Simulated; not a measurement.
Pd6+, 40 electrons, occupied as [Kr] 4d4.

Calculated with a radial shooting solver on a logarithmic mesh with Libxc functionals: Dirac Kohn-Sham, PBE, spin-unpolarised, spherical densities, finite nucleus; open shells are shared between the two j in proportion to 2j + 1; Fermi nuclear charge, rms radius 4.5318 fm.

Energy parts (hartree):
| part | energy |
|---|---|
| total | -5037.21603 |
| kinetic | 5261.99012 |
| electron-nucleus | -12063.91011 |
| Hartree | 1905.49888 |
| exchange-correlation | -140.79492 |

Orbitals (lengths in bohr, moments of r in powers of bohr; r(90%) holds 90 % of the orbital's charge):
orbital,occ.,eigenvalue (hartree),r(90%),<r>,small-component weight
1s1/2,2,-891.2642,0.0571,0.03185,2.83e-02
2s1/2,2,-133.2996,0.214,0.1380,5.91e-03
2p1/2,2,-123.9139,0.192,0.1171,5.92e-03
2p3/2,4,-118.0567,0.198,0.1221,5.69e-03
3s1/2,2,-27.04952,0.558,0.3788,1.65e-03
3p1/2,2,-23.34700,0.559,0.3708,1.59e-03
3p3/2,4,-22.32377,0.575,0.3816,1.53e-03
3d3/2,4,-15.77511,0.563,0.3549,1.42e-03
3d5/2,6,-15.57074,0.568,0.3584,1.40e-03
4s1/2,2,-6.63526,1.32,0.9181,4.35e-04
4p1/2,2,-5.44843,1.42,0.9711,3.88e-04
4p3/2,4,-5.26631,1.45,0.9957,3.73e-04
4d3/2,1.6,-3.38838,1.74,1.158,2.74e-04
4d5/2,2.4,-3.36152,1.75,1.167,2.71e-04
5s1/2,0,-2.45350,2.84,2.015,1.24e-04
5p1/2,0,-2.09550,3.10,2.195,1.09e-04
5p3/2,0,-2.05497,3.15,2.236,1.06e-04

The highest occupied level is 4d5/2 at -91.472 eV. For comparison, the ionisation energy in NIST's Atomic Spectra Database is 101 eV (theoretical). In exact Kohn-Sham theory the highest level is minus the ionisation energy, but local and semilocal functionals leave it too shallow, through self-interaction and a potential that decays too fast; potentials with the right tail come closer. The electron density at the nucleus is 1.328e+05 e/bohr^3.

Beside tabulated values, note that spin-unpolarised runs miss the spin-polarisation part of the exchange energy of open shells.

Timing: the calculation behind this took 0.08 s (wall time) on one thread (processor not recorded).
